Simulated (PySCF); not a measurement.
Assigning NMR signals

Geometry:
```csv
atom,x (Å),y (Å),z (Å)
C1,0.996,-0.988,-0.135
C2,0.166,0.250,-0.367
O3,0.906,1.365,0.051
C4,-1.158,0.190,0.384
F5,-1.936,-0.792,-0.088
F6,-1.833,1.344,0.228
F7,-1.006,-0.004,1.693
H8,0.452,-1.884,-0.434
H9,1.911,-0.920,-0.723
H10,1.265,-1.068,0.919
H11,-0.108,0.326,-1.429
H12,0.388,2.160,-0.106
```

One conformer, rapidly exchanging positions averaged, non-relativistic, gas phase. σ from GIAO-B97-2/pcSseg-2; coordinates at the PBE0-D3(BJ)/def2-TZVP level; PySCF 2.14.

Scale: $^{13}$C (185.38 ppm), $^{1}$H (31.64 ppm) vs TMS (reference shieldings calculated alike).

Q: Assign these signals to the numbered atoms. $^{13}$C{$^{1}$H} NMR (computed): δ 137.0, 73.5, 16.3.

A: 
137.0 → C4, CF3 carbon: 3 electronegative neighbours deshield it
73.5 → C2, sp3 CH bonded to O: the inductive effect lowers its shielding
16.3 → C1, methyl carbon: aliphatic region, no heteroatom directly attached

Q: Assign these signals to the numbered atoms. $^{1}$H NMR (400 MHz, computed): δ 4.05 (m, 1H), 1.50 (br s, 1H), 1.31 (d, 3H).

A: 
| δ (ppm) | atoms | environment | reason |
| --- | --- | --- | --- |
| 4.05 | H11 | hydrogen on an sp3 CH bonded to O | its carbon carries O, hence the downfield position |
| 1.50 | H12 | hydrogen on an alcohol oxygen | exchangeable; this is the value without hydrogen bonding to other molecules |
| 1.31 | H8/H9/H10 | hydrogen on a methyl carbon | – |

OH/NH shifts are gas-phase values; hydrogen bonding in solution moves them, usually downfield. Splittings by $^{19}$F in the carbon and heteronuclear signals aren't shown, as no couplings were computed. Shifts are as computed. Against solution values, carbons near 30 ppm lie about +3 ppm off and those near 130 ppm about +7 ppm. Of 1211 compounds with measured shifts, 218 miss one by over three times the rms of a fit or turn the order of signals round; such compounds aren't used in these exercises. No couplings were computed; multiplicities are counted from neighbouring protons, with m where these are inequivalent, close in shift, in a saturated or five-membered ring or joined by F or P, and br s for small geminal =CH2 splittings.

Cost: the B97-2/pcSseg-2 NMR shielding run behind this (12 atoms in its input) took 37 s of wall time on one thread of Arm Neoverse V2, with a peak memory of 1.4 GiB. The host was shared, so the time is rough.
